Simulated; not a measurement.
Species: Rn VII. Configuration: [Hg] (the NIST ground configuration).

All-electron calculation, Dirac Kohn-Sham, PBEsol, spin-unpolarised, spherical densities, finite nucleus; Fermi nuclear charge, rms radius 5.6915 fm. Program: a radial shooting solver on a logarithmic mesh with Libxc functionals.

Energy parts (Ry):
part                        energy
total                  -47196.0446
kinetic                 55902.9589
electron-nucleus      -119825.7156
Hartree                 17558.4262
exchange-correlation     -831.7141

Orbitals (lengths in bohr, moments of r in powers of bohr; <r^-3> diverges for s and p1/2):
orbital	occ.	eigenvalue (Ry)	<r^2>	<r^-3>
1s1/2	2	-7231.896	0.0003156	-
2s1/2	2	-1320.070	0.004700	-
2p1/2	2	-1271.119	0.003279	-
2p3/2	4	-1069.066	0.004453	27700
3s1/2	2	-327.6373	0.03041	-
3p1/2	2	-305.2437	0.02748	-
3p3/2	4	-259.5493	0.03372	6671
3d3/2	4	-222.8841	0.02554	1178
3d5/2	6	-213.3128	0.02722	940.3
4s1/2	2	-82.03744	0.1437	-
4p1/2	2	-72.13709	0.1446	-
4p3/2	4	-60.64153	0.1742	1689
4d3/2	4	-44.54126	0.1777	274.8
4d5/2	6	-42.39849	0.1875	213.9
4f5/2	6	-21.37427	0.1934	49.71
4f7/2	8	-20.85606	0.1989	46.89
5s1/2	2	-19.91738	0.6608	-
5p1/2	2	-16.31474	0.7363	-
5p3/2	4	-13.89038	0.8935	353.5
5d3/2	4	-8.67964	1.225	44.07
5d5/2	6	-8.34223	1.298	33.84
6s1/2	2	-6.25848	3.131	-

The highest occupied level is 6s1/2 at -85.151 eV. Summed over all electrons, <r^2> = 31.73 bohr^2, which gives a Langevin (diamagnetic) susceptibility term of -25.1 x 10^-6 cm^3/mol. For comparison, the ionisation energy in NIST's Atomic Spectra Database is 88 eV (theoretical). In exact Kohn-Sham theory the highest level is minus the ionisation energy, but local and semilocal functionals leave it too shallow, through self-interaction and a potential that decays too fast; potentials with the right tail come closer.

Run time: the calculation behind this took 0.14 s on one thread (processor not recorded).
